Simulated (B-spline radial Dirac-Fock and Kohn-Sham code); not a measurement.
Satellites and hypersatellites of the K lines of Ac¹⁵⁺

System: the Ac¹⁵⁺ ion, configuration [Xe] 4f14 5d6.

Input of the calculation (task.json; shells as n, l, electrons):

```json
{"items": [{
  "Z": 89,
  "q": 15,
  "cfg": [[1, 0, 2], [2, 0, 2], [2, 1, 6], [3, 0, 2], [3, 1, 6], [3, 2, 10], [4, 0, 2], [4, 1, 6], [4, 2, 10], [4, 3, 14], [5, 0, 2], [5, 1, 6], [5, 2, 6]],
  "A": 227,
  "rrms": 5.6697,
  "do": ["binding", "quiet", "double"]
}]}
```

Command: `python xray_run.py task.json out`

The computed values come from a radial B-spline solver: relaxed Dirac-Fock hole states (ΔSCF) with Breit and QED corrections and a finite nucleus. Each two-hole energy is an average over J within one jj subconfiguration, not an observable level; in light atoms, where LS coupling holds, the j-resolved values are not observed lines, and for a K spectator the Kα1 hypersatellite is nearly forbidden. Correlation energy is missing from these numbers.

Lines without a spectator: Kα2 (K-L2) 87671.5 eV, Kα1 (K-L3) 90883.7 eV, Kβ3 (K-M2) 102095.3 eV, Kβ1 (K-M3) 102836.0 eV. Shifts in eV with one spectator hole (a dash: not computed, or left out as unreliable):

```tsv
spectator hole	Kα2	Kα1	Kβ3	Kβ1
K (1s)	+1321.7	+1474.5	+1727.4	+1764.1
L2 (2p1/2)	+183.4	+262.5	–	+460.8
L3 (2p3/2)	+109.7	+131.4	+297.7	–
M2 (3p1/2)	–	+44.7	+77.7	+93.0
M3 (3p3/2)	+18.38	–	+56.3	+59.0
M4 (3d3/2)	+5.56	+2.85	–	–
M5 (3d5/2)	-0.76	+4.71	–	–
```
